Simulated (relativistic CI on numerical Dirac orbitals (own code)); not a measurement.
Cf58+: sensitivity of the levels to the model

Base calculation: Dirac-Coulomb-Breit CI, separate exchange-only KLI orbitals for each configuration, model QED, unscaled Slater integrals.

Configuration list (outside the closed core [Ar] 3d10): 4s²4p⁶4d⁴, 4s²4p⁶4d³4f, 4s²4p⁵4d⁵, 4s4p⁶4d⁵, 4s4p⁶4d⁴4f, 4s²4p⁶4d³5s, 4s²4p⁶4d³5d, 4s²4p⁶4d³5g, 4p⁶4d⁶, 4p⁵4d⁷, 4s²4p⁶4d²5s², 4s²4p⁶4d4f5s², 4s4p⁶4d²4f5s², 4s²4p⁶4d5s²5d. Double excitations out of closed p, d and f shells are left out; levels of such configurations are missing from the list, as are those of other unlisted configurations, and high levels can miss mixing partners.

Variants: (1) configuration mixing switched off. Shifts of the energy above 4s²4p⁶4d⁴ ³P0, in cm⁻¹, for the lowest level and the first level of each name with at least 55 % of one term (blank where a level changes its place among those of its configuration and J or its character, or is not in the variant):

| Level | Base | Δ(1) |
| --- | --- | --- |
| 4s²4p⁶4d⁴ ³P0 | 0 | 0 |
| 4s²4p⁶4d⁴ ⁵D0 | 1249226 | -64 |
| 4s²4p⁶4d⁴ ³H5 | 1295064 | -1056 |
| 4s²4p⁶4d⁴ ¹I6 | 1312564 | -1431 |
| 4s²4p⁶4d⁴ ¹S0 | 1586832 | +2617 |
| 4s²4p⁶4d⁴ ³G5 | 1954423 | -445 |
| 4s²4p⁶4d⁴ ³H6 | 1958769 | -1468 |
| 4s²4p⁶4d⁴ ³P1 | 2072773 | +2015 |
| 4s²4p⁶4d⁴ ¹G4 | 2078364 | +662 |

At this charge energies of transitions that change n are usually good to better than 1 %, and those within a shell (Δn = 0) to a few per cent.

Ionisation energy from the two ground configurations alone: base 3746.59 eV. The NIST ASD value (theoretical) is 3747 eV.

LS names give the leading component of a level, which can be under half, so a name can repeat, a term be missing and a line seem to break the LS rules.

Time and hardware: of two timed runs behind this, the shorter took 1.2 s of wall time and the longer 1.3 s, on one thread of Intel Xeon 6975P-C (Granite Rapids). The hosts were shared with other jobs, which can slow a run.
